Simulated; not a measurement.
Reactions of GeH₅NOSi (`[NH2][Ge][O][SiH3]`).

Program: an electronic-structure code. Geometries: PBE0-D4/def2-TZVP. ΔE: electronic, gas phase. CCSD(T)/CBS is the MP2 limit (def2-TZVPP, def2-QZVPP) plus CCSD(T) − MP2 in def2-TZVPP, frozen cores. This one scheme is used for every species. def2 core potentials past Kr. For Ge, Sn outer-core shells are correlated without core-valence functions, which leaves a few kJ/mol of doubt a bond. Scalar relativity is left out up to krypton. One conformer a species, not always the lowest.

(1) Order these by ΔE at CCSD(T)/CBS, lowest first. (Best estimate.)
A. `[NH2][Ge][O][SiH3]` + `[NH2][Al]([OH])[SH]` → `[NH2][Al]([SH])[O][SiH3]` + `[NH2][Ge][OH]`
B. `[NH2][Ge][O][SiH3]` + CH₃SH → `C[S][Ge][NH2]` + `O[SiH3]`
C. `[NH2][Ge][O][SiH3]` + H–F → `[NH2][Ge][F]` + `O[SiH3]`
D. `[NH2][Ge][O][SiH3]` + `[CH3][SnH2][AlH2]` → `[CH3][SnH]([AlH2])[SiH3]` + `[NH2][Ge][OH]`
E. `[NH2][Ge][O][SiH3]` + `NC(O)(O)F` → `[NH2][Ge][NH2]` + `OC(O)(F)O[SiH3]`

Largest T1 diagnostic: 0.014, for `[NH2][Ge][F]`.

Results:

(1) C (-14.6 kJ/mol), A (-6.1 kJ/mol), B (+2.4 kJ/mol), E (+52.1 kJ/mol), D (+70.5 kJ/mol).

Wall-clock times of runs on species here: PBE0-D4/def2-TZVP vibrational analysis (12 runs), 1.2 s to 3.9 min each. They ran on 2 to 4 threads of various AMD EPYC, Arm Neoverse and Intel Xeon processors (where recorded). Some shared hosts; development build.
